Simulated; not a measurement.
Single points on C2H3AgClN⁻, that is Ag(CNMe)Cl with one electron more.

```yaml
crystal:
  periodic: [false, false, false]
  atoms:
    - {symbol: Ag, position_ang: [-0.007703, 0.013332, -2.797040]}
    - {symbol: C, position_ang: [-0.003352, 0.003948, -0.779759]}
    - {symbol: N, position_ang: [0.003518, -0.003025, 0.382808]}
    - {symbol: C, position_ang: [0.004228, -0.008301, 1.790288]}
    - {symbol: H, position_ang: [0.288338, 0.985286, 2.164921]}
    - {symbol: H, position_ang: [0.724126, -0.752947, 2.158426]}
    - {symbol: H, position_ang: [-0.999262, -0.261386, 2.160751]}
    - {symbol: Cl, position_ang: [-0.009904, 0.023093, -5.080405]}
basis:
  gaussian: {orbitals: def2-TZVPD, initial_orbitals: start.molden}
total_charge: -1
magnetization: {spin_polarized: true, initial_magnetization: 1}
hamiltonian: {xc: pbe, dispersion: d4}
scf: {omitted_lower_state_checks: [starts]}
output: {orbitals: {seedname: orbitals}}
```

The file start.molden holds the orbitals of an earlier run on this structure, at another level or in another basis.

```sh
$ dft run in.yaml --threads 4 --pin off --events-out ev --progress --plain --max-ram 3916MiB
```

Output, abridged:

```
Functional definition: PBE
1313 factors; their error is unknown
mean field evaluation 1: about -20128.6850 eV, gradient 8.0e0 eV
mean field evaluation 2: about -20128.8300 eV, gradient 1.9e-1 eV
mean field evaluation 4: about -20128.8012 eV, gradient 2.0e-2 eV
mean field evaluation 8: about -20128.8012 eV, gradient 5.6e-4 eV
mean field evaluation 16: about -20128.8012 eV, gradient 1.8e-6 eV
a density is far from that of the atoms, so the factors are made again for it
1639 factors; integrals over basis functions are off by at most 1.0e-3 eV
mean field evaluation 32: about -20128.8012 eV, gradient 6.2e-6 eV
mean field -20128.80118878 eV, -739.7197998961 hartree, gradient 6.2e-6 eV, S^2 0.750734; 0 other end points of the search recorded, 0 dependent functions left out
reference -20128.80123985 eV, -739.7198017729 hartree; 30, 29 occupied and 194, 195 virtual orbitals, 1639 factors
Total energy: -20128.98957647 eV, -739.7267230162 hartree
Checks for a lower state left out: starts
```

Hardware: 4 threads of Arm Neoverse V2 on a shared host. Wall time 24 s.

The first input with `hamiltonian: {xc: pbe0, dispersion: d4}` (abridged; 52 s):

```
Functional definition: PBE0
mean field evaluation 16: about -20129.1950 eV, gradient 4.9e-2 eV
mean field evaluation 32: about -20129.1953 eV, gradient 8.1e-6 eV
a density is far from that of the atoms, so the factors are made again for it
mean field -20129.19565646 eV, -739.7342963159 hartree, gradient 2.6e-6 eV, S^2 0.751071
Total energy: -20129.35538694 eV, -739.7401663031 hartree
Checks for a lower state left out: starts
```

As the first input, with `hamiltonian: {xc: r2scan, dispersion: d4}` (abridged; 89 s):

```
Functional definition: r2SCAN
mean field evaluation 16: about -20136.3942 eV, gradient 2.7e-4 eV
a density is far from that of the atoms, so the factors are made again for it
mean field evaluation 32: about -20136.3942 eV, gradient 4.5e-5 eV
mean field -20136.39418496 eV, -739.9988373592 hartree, gradient 2.9e-6 eV, S^2 0.752211
Total energy: -20136.44087023 eV, -740.0005530112 hartree
Checks for a lower state left out: starts
```

Geometry: PBE0-D4/def2-SVP, that of the neutral singlet.

In the def2 sets Ag takes a core potential; there is no spin–orbit coupling. At PBE-D4/def2-TZVPD, PBE0-D4/def2-TZVPD, r2SCAN-D4/def2-TZVPD the highest occupied level of the charge -1 doublet lies above zero (up to 1.91 eV). By energy differences it is unbound by 0.24 eV (vertical, to the charge 0 singlet, at r2SCAN-D4/def2-TZVPD) and held by the finite basis. At PBE-D4/def2-TZVPD the gap within one spin of the charge -1 doublet nearly closes, so an electron or hole may be smeared out by delocalisation error.
